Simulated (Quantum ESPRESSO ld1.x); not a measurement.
Q: All-electron atom: Po48+ in [Kr] (the NIST ground configuration). All-electron calculation, scalar-relativistic Kohn-Sham, LDA (Slater exchange, VWN5 correlation), spin-polarised, spherical densities, point nucleus. Program: ld1.x of Quantum ESPRESSO 7.5. Some entries of the table are withheld. Estimate them.

orbital  occ.  eigenvalue (Ry)  <r> (bohr)  <r^2> (bohr^2)
1s          2       -7032.7001     0.01554       0.0003356
2s          2       -1417.6927     0.06534        0.005065
2p          6              (1)     0.05963             (2)
3s          2        -474.1781      0.1666         0.03173
3p          6              (3)      0.1682         0.03277
3d         10        -372.5633      0.1518         0.02682
4s          2        -222.4856      0.3342          0.1256
4p          6        -203.1623      0.3461             (4)

A: 
(1) 2p eigenvalue (Ry): -1236.1694
(2) 2p <r^2> (bohr^2): 0.004350
(3) 3p eigenvalue (Ry): -422.2076
(4) 4p <r^2> (bohr^2): 0.1356

The calculation behind this needed 0.73 s of wall time on one thread of Intel Xeon at 2.6 GHz. The host was shared with other jobs, which can slow a run.
